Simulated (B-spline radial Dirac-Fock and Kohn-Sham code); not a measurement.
**Neutral seaborgium: differential elastic cross section for positrons at 3.09 keV**

Model: relativistic (Dirac) partial waves in the static field of the Dirac-Fock atom, without polarisation or absorption potentials. Program: a radial finite-basis atomic code.

| θ (°) | dσ/dΩ (Å²/sr) |
| --- | --- |
| 5 | 16.5 |
| 10 | 2.69 |
| 15 | 0.838 |
| 20 | 0.386 |
| 25 | 0.213 |
| 30 | 0.131 |
| 35 | 0.0860 |
| 40 | 0.0597 |
| 45 | 0.0432 |
| 50 | 0.0323 |
| 55 | 0.0248 |
| 60 | 0.0195 |
| 65 | 0.0157 |
| 70 | 0.0128 |
| 75 | 0.0106 |
| 80 | 0.00894 |
| 85 | 0.00763 |
| 90 | 0.00659 |
| 95 | 0.00576 |
| 100 | 0.00509 |
| 105 | 0.00455 |
| 110 | 0.00410 |
| 115 | 0.00373 |
| 120 | 0.00342 |
| 125 | 0.00316 |
| 130 | 0.00295 |
| 135 | 0.00277 |
| 140 | 0.00262 |
| 145 | 0.00250 |
| 150 | 0.00240 |
| 155 | 0.00231 |
| 160 | 0.00225 |
| 165 | 0.00220 |
| 170 | 0.00217 |
| 175 | 0.00215 |

The total elastic cross section is 1.89 Å², the first transport cross section 0.109 Å² and the second, weighted with (3/2) sin²θ, 0.213 Å². The mean deflection is ⟨1 − cos θ⟩ = 0.0578, and 1.2 % of the collisions scatter beyond 90°.

Phase shifts modulo π (rad) for κ = −1 to −5: 0.871, -1.064, -0.163, 0.510, 1.021.

Values without a named source are computed, but for edge energies of neutral atoms, which are taken from tables.
